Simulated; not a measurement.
The numbers below are computed, except where a source is named.
Species: Zn X. Configuration: [Ar] 3d1 4p2 (not the ground configuration). Code: a radial shooting solver on a logarithmic mesh with Libxc functionals. Model: Dirac Kohn-Sham, XLYP, spin-unpolarised, spherical densities, finite nucleus; open shells fill j = l - 1/2 first; Fermi nuclear charge, rms radius 3.9283 fm.

Spin-orbit splittings of the eigenvalues, e(l+1/2) - e(l-1/2), with zeta = 2 splitting/(2l+1) and mean radii in bohr:

| shell | occ. | splitting (eV) | zeta (eV) | <r> j=l-1/2 | <r> j=l+1/2 |
|---|---|---|---|---|---|
| 2p | 6 | 23.87 | 15.92 | 0.1955 | 0.1989 |
| 3p | 6 | 4.106 | 2.737 | 0.6168 | 0.6235 |
| 3d | 1 | 0.7040 | 0.2816 | 0.5942 | 0.5962 |
| 4p | 2 | 1.025 | 0.6830 | 1.418 | 1.429 |

Timing: the run behind this took 0.13 s of wall time on one thread (processor not recorded).
